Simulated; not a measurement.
HBF, charge +1, singlet, geometry from GFN2-xTB (a state made from the parent by changing its charge); CASSCF(4,5)/6-31G.

Input for the program:
Input:
```yaml
crystal:
  periodic: [false, false, false]
  atoms:
    - {symbol: B, position_ang: [-0.00000000, -0.00000000, -0.64034455]}
    - {symbol: F, position_ang: [0.00000000, 0.00000000, 0.55728834]}
    - {symbol: H, position_ang: [-0.00000000, -0.00000000, -1.81387235]}
basis:
  gaussian:
    orbitals: 6-31G
hamiltonian:
  xc: hf
total_charge: 1
magnetization: {spin_polarized: false}
correlation: {active_space: {window: {electrons: 4, orbitals: 5}}}
```

Task: Predict the main parts of the log of this run.

Result: 
```
Functional definition: HF
233 factors; integrals over basis functions are off by at most 1.9e-4 eV
mean field evaluation 1: about -3377.7334 eV, gradient 5.8e1 eV
mean field evaluation 2: about -3377.7378 eV, gradient 5.8e1 eV
mean field evaluation 4: about -3383.5680 eV, gradient 1.8e0 eV
mean field evaluation 8: about -3383.5839 eV, gradient 2.6e-4 eV
mean field -3383.58390440 eV, -124.3444150111 hartree, gradient 3.6e-6 eV, S^2 0.000000; 0 other end points of the search recorded, 0 dependent functions left out
reference -3383.58390440 eV, -124.3444150111 hartree; 7, 7 occupied and 13, 13 virtual orbitals, 233 factors
state -3385.06103066 eV, -124.3986984000 hartree
Total energy: -3385.06103066 eV, -124.3986984000 hartree
```
